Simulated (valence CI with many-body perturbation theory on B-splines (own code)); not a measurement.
E1 line list for Rf C

Computed by configuration interaction combined with many-body perturbation theory (CI+MBPT): three valence electrons over a frozen Dirac-Fock core [He], a basis of 11 s, 11 p, 9 d, 7 f, 5 g, 2 h, 1 i functions for each j, with the one-electron correlation potential Σ1, the two-electron term Σ2, the three-electron term Σ3, Breit, model QED; selected CI, second order for the rest (own B-spline code, finite nucleus).

No measured spectrum was set against this ion. As an estimate, large intervals hold to a few tenths of a per cent, small ones and those within an open d or f shell to about a per cent.

Lines 1 to 50 of 249 in falling wavelength, among levels below 35046 eV, chosen from the strongest by gf and those to the six lowest levels. Wavelengths and rates use the calculated energies. Electric multipoles are in the length gauge, E1 and E2 with the static RPA response of the core. Weak lines are less certain than strong ones. Lines between different terms over intervals too small for the method are left out, as are lines whose strength nearly cancels. The highest levels of a list are the least certain.

Levels are named by their leading jj configuration (3d3/2^4 stands for four electrons in 3d with j = 3/2), which in mixed levels can hold well under half, so a name can repeat and another be missing. Letters in brackets count levels of one name in rising energy.

```tsv
λ vac (Å)	Upper	Lower	A (s⁻¹)	S (a.u.)
109.6	(2s^2 4f7/2) J=7/2	(2s^2 4d5/2) J=5/2	1.61e+10	8.39e-02
54.36	(2s 2p1/2 4f5/2) J=5/2	(2s 2p1/2 4d3/2) J=3/2 [a]	1.20e+11	5.72e-02
54.22	(2s^2 4f5/2) J=5/2	(2s^2 4d3/2) J=3/2	1.23e+11	5.79e-02
51.26	(2s 2p1/2 4d5/2) J=7/2	(2s 2p1/2 4p3/2) J=5/2	2.47e+11	1.31e-01
50.66	(2s 2p1/2 4d5/2) J=5/2 [a]	(2s 2p1/2 4p3/2) J=3/2 [a]	2.54e+11	9.77e-02
50.37	(2s 2p1/2 4d5/2) J=5/2 [b]	(2s 2p1/2 4p3/2) J=3/2 [b]	2.19e+11	8.29e-02
50.20	(2s^2 4d5/2) J=5/2	(2s^2 4p3/2) J=3/2	2.56e+11	9.60e-02
50.09	(2s 2p1/2 4d5/2) J=3/2	(2s 2p1/2 4p3/2) J=1/2	1.96e+11	4.87e-02
32.40	(2s 2p1/2 2p3/2) J=5/2	(2s^2 2p3/2) J=3/2	1.45e+10	1.46e-03
24.91	(2s 2p1/2^2) J=1/2	(2s^2 2p1/2) J=1/2	5.92e+10	9.03e-04
24.65	(2p1/2^2 2p3/2) J=3/2	(2s 2p1/2 2p3/2) J=3/2 [b]	3.59e+10	1.06e-03
24.11	(2s 2p1/2 2p3/2) J=3/2 [b]	(2s^2 2p3/2) J=3/2	2.49e+10	6.87e-04
23.93	(2s 2p1/2 2p3/2) J=1/2	(2s^2 2p3/2) J=3/2	3.55e+10	4.80e-04
21.43	(2s 2p1/2 3d5/2) J=7/2	(2s 2p1/2 3p3/2) J=5/2	7.50e+11	2.91e-02
21.42	(2s 2p1/2 3d5/2) J=5/2 [a]	(2s 2p1/2 3p3/2) J=3/2 [a]	7.63e+11	2.22e-02
21.38	(2p1/2^2 3d5/2) J=5/2	(2p1/2^2 3p3/2) J=3/2	6.64e+11	1.92e-02
21.24	(2s 2p1/2 3d5/2) J=5/2 [b]	(2s 2p1/2 3p3/2) J=3/2 [b]	6.69e+11	1.90e-02
21.09	(2s^2 3d5/2) J=5/2	(2s^2 3p3/2) J=3/2	8.31e+11	2.31e-02
21.03	(2s 2p1/2 3d5/2) J=3/2	(2s 2p1/2 3p3/2) J=1/2	6.79e+11	1.25e-02
19.54	(2p1/2^2 2p3/2) J=3/2	(2s 2p1/2 2p3/2) J=5/2	1.52e+11	2.24e-03
18.39	(2p1/2^2 2p3/2) J=3/2	(2s 2p1/2 2p3/2) J=3/2 [a]	3.51e+10	4.30e-04
13.02	(2s 2p1/2 4d3/2) J=3/2 [b]	(2s 2p1/2 4p1/2) J=1/2 [b]	6.44e+12	2.81e-02
12.98	(2s 2p1/2 4d3/2) J=1/2	(2s 2p1/2 4p1/2) J=1/2 [b]	9.91e+12	2.14e-02
12.84	(2s^2 4d3/2) J=3/2	(2s^2 4p1/2) J=1/2	1.20e+13	5.00e-02
12.81	(2s 2p1/2 4d3/2) J=3/2 [a]	(2s 2p1/2 4p1/2) J=1/2 [a]	1.18e+13	4.89e-02
12.80	(2s 2p1/2 4d3/2) J=5/2	(2s 2p1/2 4p1/2) J=3/2	1.20e+13	7.46e-02
12.70	(2s 2p1/2 4d3/2) J=3/2 [b]	(2s 2p1/2 4p1/2) J=3/2	5.48e+12	2.22e-02
12.67	(2s 2p1/2 4p3/2) J=3/2 [b]	(2s 2p1/2 4s) J=1/2 [b]	7.88e+12	3.16e-02
12.65	(2s 2p1/2 4p3/2) J=1/2	(2s 2p1/2 4s) J=1/2 [b]	1.24e+13	2.48e-02
12.53	(2s 2p1/2 4p3/2) J=3/2 [a]	(2s 2p1/2 4s) J=1/2 [a]	1.43e+13	5.56e-02
12.52	(2s^2 4p3/2) J=3/2	(2s^2 4s) J=1/2	1.46e+13	5.65e-02
12.50	(2s 2p1/2 4p3/2) J=5/2	(2s 2p1/2 4s) J=3/2	1.46e+13	8.41e-02
12.48	(2s 2p1/2 4p3/2) J=3/2 [b]	(2s 2p1/2 4s) J=3/2	6.57e+12	2.52e-02
5.449	(2s 2p1/2 3d3/2) J=3/2 [b]	(2s 2p1/2 3p1/2) J=1/2 [b]	2.11e+13	6.75e-03
5.434	(2s 2p1/2 3d3/2) J=1/2	(2s 2p1/2 3p1/2) J=1/2 [b]	2.91e+13	4.61e-03
5.305	(2s^2 3d3/2) J=3/2	(2s^2 3p1/2) J=1/2	3.80e+13	1.12e-02
5.299	(2p1/2^2 3d3/2) J=3/2	(2p1/2^2 3p1/2) J=1/2	3.97e+13	1.17e-02
5.277	(2s 2p1/2 3d3/2) J=3/2 [a]	(2s 2p1/2 3p1/2) J=1/2 [a]	3.79e+13	1.10e-02
5.269	(2s 2p1/2 3p3/2) J=3/2 [b]	(2s 2p1/2 3s) J=1/2 [b]	2.97e+13	8.57e-03
5.266	(2s 2p1/2 3d3/2) J=5/2	(2s 2p1/2 3p1/2) J=3/2	3.98e+13	1.72e-02
5.259	(2s 2p1/2 3p3/2) J=1/2	(2s 2p1/2 3s) J=1/2 [b]	4.46e+13	6.40e-03
5.221	(2s 2p1/2 3d3/2) J=3/2 [b]	(2s 2p1/2 3p1/2) J=3/2	1.74e+13	4.89e-03
5.205	(2p1/2^2 3p3/2) J=3/2	(2p1/2^2 3s) J=1/2	5.59e+13	1.56e-02
5.156	(2s 2p1/2 3p3/2) J=3/2 [a]	(2s 2p1/2 3s) J=1/2 [a]	5.50e+13	1.49e-02
5.153	(2s^2 3p3/2) J=3/2	(2s^2 3s) J=1/2	6.07e+13	1.64e-02
5.151	(2s 2p1/2 3p3/2) J=5/2	(2s 2p1/2 3s) J=3/2	6.04e+13	2.45e-02
5.128	(2s 2p1/2 3p3/2) J=3/2 [b]	(2s 2p1/2 3s) J=3/2	2.76e+13	7.34e-03
2.063	(2p1/2^2 4p1/2) J=1/2	(2p1/2^2 3d3/2) J=3/2	1.45e+14	1.25e-03
2.061	(2s 2p1/2 4p1/2) J=1/2 [a]	(2s 2p1/2 3d3/2) J=3/2 [a]	1.41e+14	1.22e-03
2.061	(2s 2p1/2 4p1/2) J=3/2	(2s 2p1/2 3d3/2) J=5/2	1.08e+14	1.87e-03
```

The run behind this took 94 s (wall time) on one thread of Intel Xeon Platinum 8488C (Sapphire Rapids). The host was shared with other jobs.
